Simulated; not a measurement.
An input meant for C25H28O3S⁺, that is naphthyltetrahydrothiophenium benzoate with one electron fewer (charge 1, doublet).

```yaml
crystal:
  periodic: [true, true, true]
  atoms:
    - {symbol: C, position_ang: [6.735011, 2.339560, 1.060281]}
    - {symbol: C, position_ang: [5.327160, 2.022560, 0.556467]}
    - {symbol: C, position_ang: [4.392878, 3.237154, 0.574102]}
    - {symbol: C, position_ang: [2.979546, 2.934140, 0.102364]}
    - {symbol: O, position_ang: [2.392187, 2.009193, 1.016943]}
    - {symbol: C, position_ang: [1.151418, 1.527292, 0.767918]}
    - {symbol: C, position_ang: [0.367989, 1.895428, -0.324792]}
    - {symbol: C, position_ang: [-0.925070, 1.342959, -0.489798]}
    - {symbol: C, position_ang: [-1.424963, 0.425581, 0.416128]}
    - {symbol: S, position_ang: [-3.089569, -0.248471, 0.282352]}
    - {symbol: C, position_ang: [-3.918497, 0.633006, -1.115096]}
    - {symbol: C, position_ang: [-4.521080, 1.932516, -0.598605]}
    - {symbol: C, position_ang: [-5.041335, 1.646665, 0.815849]}
    - {symbol: C, position_ang: [-3.895494, 0.966472, 1.558757]}
    - {symbol: C, position_ang: [-0.643465, -0.013499, 1.533397]}
    - {symbol: C, position_ang: [-1.088252, -1.000051, 2.460437]}
    - {symbol: C, position_ang: [-0.304275, -1.358323, 3.545981]}
    - {symbol: C, position_ang: [0.963119, -0.755467, 3.749686]}
    - {symbol: C, position_ang: [1.439889, 0.184399, 2.847979]}
    - {symbol: C, position_ang: [0.657995, 0.571912, 1.724486]}
    - {symbol: H, position_ang: [7.221043, 3.124991, 0.443760]}
    - {symbol: H, position_ang: [6.715466, 2.708745, 2.107228]}
    - {symbol: H, position_ang: [7.388349, 1.444447, 1.035079]}
    - {symbol: H, position_ang: [5.377829, 1.619890, -0.479965]}
    - {symbol: H, position_ang: [4.875684, 1.214831, 1.170783]}
    - {symbol: H, position_ang: [4.800747, 4.042451, -0.075492]}
    - {symbol: H, position_ang: [4.340958, 3.663342, 1.600246]}
    - {symbol: H, position_ang: [2.992782, 2.490400, -0.920817]}
    - {symbol: H, position_ang: [2.362841, 3.861631, 0.060127]}
    - {symbol: H, position_ang: [0.732807, 2.613785, -1.069287]}
    - {symbol: H, position_ang: [-1.515553, 1.656202, -1.360584]}
    - {symbol: H, position_ang: [-3.184115, 0.702840, -1.934562]}
    - {symbol: H, position_ang: [-4.678446, -0.106176, -1.437339]}
    - {symbol: H, position_ang: [-3.744424, 2.725999, -0.562223]}
    - {symbol: H, position_ang: [-5.321271, 2.285698, -1.281114]}
    - {symbol: H, position_ang: [-5.922525, 0.971200, 0.760743]}
    - {symbol: H, position_ang: [-5.375357, 2.568308, 1.336176]}
    - {symbol: H, position_ang: [-4.209643, 0.349646, 2.422115]}
    - {symbol: H, position_ang: [-3.118632, 1.682561, 1.887902]}
    - {symbol: H, position_ang: [-2.031008, -1.528201, 2.260626]}
    - {symbol: H, position_ang: [-0.660310, -2.133721, 4.240807]}
    - {symbol: H, position_ang: [1.576608, -1.047860, 4.615333]}
    - {symbol: H, position_ang: [2.427610, 0.646264, 2.980536]}
    - {symbol: O, position_ang: [-1.613983, -2.810351, 0.139565]}
    - {symbol: C, position_ang: [-1.730148, -2.491738, -1.059750]}
    - {symbol: O, position_ang: [-2.263435, -1.396480, -1.502851]}
    - {symbol: C, position_ang: [-1.207494, -3.434031, -2.132234]}
    - {symbol: C, position_ang: [-0.600096, -4.642971, -1.744572]}
    - {symbol: C, position_ang: [-0.109228, -5.531955, -2.711135]}
    - {symbol: C, position_ang: [-0.222311, -5.218673, -4.076752]}
    - {symbol: C, position_ang: [-0.827939, -4.013272, -4.470122]}
    - {symbol: C, position_ang: [-1.317743, -3.124865, -3.501055]}
    - {symbol: H, position_ang: [-0.529301, -4.851076, -0.666255]}
    - {symbol: H, position_ang: [0.365435, -6.476643, -2.401820]}
    - {symbol: H, position_ang: [0.162505, -5.916589, -4.837320]}
    - {symbol: H, position_ang: [-0.916982, -3.767082, -5.540254]}
    - {symbol: H, position_ang: [-1.795933, -2.174554, -3.780402]}
basis:
  gaussian: {orbitals: cc-pVDZ, fitting: {mean_field: def2-universal-jkfit}}
total_charge: 1
magnetization: {spin_polarized: true, initial_magnetization: 1}
hamiltonian: {xc: {name: B97}}
scf: {omitted_lower_state_checks: [starts]}
output: {forces: true}
```

```sh
$ dft run in.yaml --threads 2 --pin off --events-out ev --progress --plain --max-ram 32768MiB --backend cuda --devices 0, --max-vram 18GiB
```

Output, abridged:

```
Error: YAML parse error: error: line 2 column 3: crystal: missing field `lattice` (a structure is typed as `lattice` and `atoms`, a molecule's as `atoms` in Å alone, or read from a run's directory, `checkpoint`)
 --> <input>:2:3
1 | crystal:
2 |   periodic: [true, true, true]
3 |   atoms:
4 |     - {symbol: C, position_ang: [6.735011, 2.339560, 1.060281]}
```

Task: Something in this input is off. What?

Result: The species is marked periodic without a cell. The program refused the input.

The run behind this (57 atoms in its input) lasted 0.05 s of wall time on one NVIDIA H100 GPU, with 2 threads of AMD EPYC 7R13. The host and GPU were shared, and the program was a development build.
